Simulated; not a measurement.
Two members of one family (Series Cp2ZrX2), computed with an electronic-structure code in the gas phase; def2 core potentials for Zr, no spin–orbit coupling. The two geometries come from different levels. A negative affinity means that the extra electron isn't bound at that geometry and level; within about 0.2 eV of zero the sign isn't settled. Binding counts from free atoms in the multiplicity of their measured ground term, without zero-point energy. Sets without diffuse functions give affinities that are too small. Names give formal oxidation states. A dash marks a value that wasn't run or was left out as unsound. The structures are stationary points that may keep the symmetry of their start. Remarks come from the PBE and PBE0 runs and from stability tests at other levels; not every state was tested. A HOMO above zero means that the electron is unbound at that level and held by the basis, or that self-interaction error raises the level; the energy of removing that electron tells which. HOMO above LUMO (over both spins in singlets and doublets, within one spin in higher multiplets; at PBE or PBE0), or a gap under 0.15 eV within one spin, warns that the state may not be the lowest or that an electron is smeared out.

First: ZrCp2Cl2 (singlet, charge 0, PBE-D4/def2-SVP geometry).

```xyz
23

Zr   -0.0793   -0.6141   -0.3179
C    -0.8547    0.7783    1.6413
C    -0.6714   -0.5416    2.1385
C    -1.6611   -1.3804    1.5343
C    -2.4408   -0.5813    0.6607
C    -1.9297    0.7522    0.7024
H    -0.2743    1.6618    1.9322
H     0.0918   -0.8653    2.8572
H    -1.7680   -2.4596    1.6899
H    -3.2570   -0.9350    0.0205
H    -2.3170    1.6076    0.1337
C     0.9240    1.6426   -0.8000
C     0.8947    0.9706   -2.0519
C     1.7894   -0.1393   -1.9800
C     2.3951   -0.1338   -0.6924
C     1.8513    0.9522    0.0485
H     0.3513    2.5416   -0.5387
H     0.2657    1.2321   -2.9107
H     1.9600   -0.8807   -2.7696
H     3.1176   -0.8691   -0.3188
H     2.1192    1.2280    1.0754
Cl    0.9104   -2.7663    0.1990
Cl   -1.4172   -1.2006   -2.2537
```

```json
{"level": "PBE-D4/def2-SVP", "HOMO (eV)": "-5.90", "LUMO (eV)": "-2.59", "gap (eV)": "3.31", "vertical IE (eV)": "8.17", "vertical EA (eV)": "0.33", "vertical triplet (eV)": "3.33", "binding per atom (eV)": "–"}
{"level": "PBE-D4/def2-TZVP", "HOMO (eV)": "-5.93", "LUMO (eV)": "-2.67", "gap (eV)": "3.25", "vertical IE (eV)": "–", "vertical EA (eV)": "–", "vertical triplet (eV)": "–", "binding per atom (eV)": "–"}
{"level": "r2SCAN-D4/def2-TZVP", "HOMO (eV)": "-6.13", "LUMO (eV)": "-2.55", "gap (eV)": "3.58", "vertical IE (eV)": "–", "vertical EA (eV)": "–", "vertical triplet (eV)": "–", "binding per atom (eV)": "–"}
{"level": "PBE0-D4/def2-SVP", "HOMO (eV)": "-6.97", "LUMO (eV)": "-1.80", "gap (eV)": "5.17", "vertical IE (eV)": "8.54", "vertical EA (eV)": "0.42", "vertical triplet (eV)": "3.63", "binding per atom (eV)": "5.09"}
{"level": "PBE0-D4/def2-TZVP", "HOMO (eV)": "-6.94", "LUMO (eV)": "-1.84", "gap (eV)": "5.10", "vertical IE (eV)": "–", "vertical EA (eV)": "–", "vertical triplet (eV)": "–", "binding per atom (eV)": "5.01"}
```

Metal–donor distances: 10 × C 2.51 to 2.56 Å, 2 × Cl 2.42 to 2.43 Å. Remarks: HOMO above zero (-1 doublet).

Second: ZrCp2(OH)2 (singlet, charge 0, r2SCAN-D4/def2-SVP geometry).

```xyz
25

Zr    0.164    0.211   -0.447
C     0.846   -1.573    1.246
C     2.038   -1.186    0.588
C     1.946   -1.599   -0.769
C     0.700   -2.251   -0.944
C     0.007   -2.223    0.294
H     0.612   -1.409    2.298
H     2.867   -0.631    1.027
H     2.695   -1.415   -1.540
H     0.319   -2.680   -1.872
H    -0.981   -2.645    0.486
C    -1.567    2.093   -0.305
C    -0.633    2.352    0.729
C    -0.724    1.303    1.679
C    -1.741    0.406    1.243
C    -2.256    0.892    0.016
H    -1.717    2.687   -1.207
H     0.057    3.195    0.780
H    -0.133    1.214    2.593
H    -2.068   -0.494    1.764
H    -3.019    0.414   -0.599
O     1.751    1.375   -0.786
H     1.662    2.307   -1.015
O    -0.630    0.071   -2.274
H    -0.196   -0.413   -2.986
```

Problem. What does the change do? Estimate second minus first.

Solution. 
```csv
level,Δ HOMO (eV),Δ LUMO (eV),Δ gap (eV),Δ vertical IE (eV),Δ vertical EA (eV),Δ vertical triplet (eV),Δ binding per atom (eV)
PBE-D4/def2-SVP,0.37,1.44,1.07,-0.31,-1.41,0.96,–
PBE-D4/def2-TZVP,0.35,1.41,1.05,–,–,–,–
r2SCAN-D4/def2-TZVP,0.37,1.46,1.09,–,–,–,–
PBE0-D4/def2-SVP,0.36,1.52,1.16,-0.33,-1.60,1.09,-0.04
PBE0-D4/def2-TZVP,0.35,1.47,1.12,–,–,–,-0.03
```

Metal–donor distances: 10 × C 2.55 to 2.57 Å, 2 × O 2.00 Å. Remarks: HOMO above zero (-1 doublet), gap within one spin near zero at PBE or PBE0 (triplet).

Wall-clock times: PBE-D4/def2-SVP single point (8 runs, 23 to 25 atoms), 6 to 24 s each; PBE-D4/def2-TZVP single point (2 runs, 23 to 25 atoms), 16 to 17 s each; PBE-D4/def2-SVP relaxation (23 atoms), 24 s; r2SCAN-D4/def2-TZVP single point (2 runs, 23 to 25 atoms), 25 to 28 s each; PBE0-D4/def2-TZVP single point (2 runs, 23 to 25 atoms), 28 to 31 s each; PBE0-D4/def2-SVP single point (8 runs, 23 to 25 atoms), 11 s to 1.8 min each; r2SCAN-D4/def2-SVP relaxation (25 atoms), 72 s. They ran on 4 threads of Arm Neoverse V1 or Arm Neoverse V2. Launch command: `dft run in.yaml --threads 4 --pin off --events-out ev --progress --plain --max-ram 6963MiB`. This isn't a like-for-like benchmark. The hosts were shared, and the program was a development build.
